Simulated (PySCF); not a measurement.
Heteroatom series: fused [3,2-b] biheterole. All species are isolated molecules in the gas phase. Strings in code marks are SMILES.

Calculation: PySCF 2.14.0 with PBE-D3(BJ)/def2-TZVP // PBE-D3(BJ)/def2-SVP. All candidates: neutral, multiplicity 1. Excitations are Tamm–Dancoff values on a coarser integration grid. The basis has no diffuse functions, so Rydberg states are missing or too high.

```yaml
T1 excitation (TDA): 1.40 eV
HOMO–LUMO gap: 1.90 eV
LUMO: -3.71 eV
```

Q: Name which member has these values.
(A) `S=c1ccc2c(=S)ccc1=2`
(B) `[CH]1=C[C]2=[C](C=[CH][SnH2]2)[SnH2]1`
(C) `FC1(F)C=CC2=C1C=CC2(F)F`
(D) `C=C1C=CC2=C1C=CC2=C`

A: C, `FC1(F)C=CC2=C1C=CC2(F)F`. The others give `[CH]1=C[C]2=[C](C=[CH][SnH2]2)[SnH2]1`: 1.88 eV, 2.37 eV, -2.89 eV; `S=c1ccc2c(=S)ccc1=2`: 0.20 eV, 0.40 eV, -5.12 eV; `C=C1C=CC2=C1C=CC2=C`: 1.12 eV, 1.39 eV, -3.23 eV
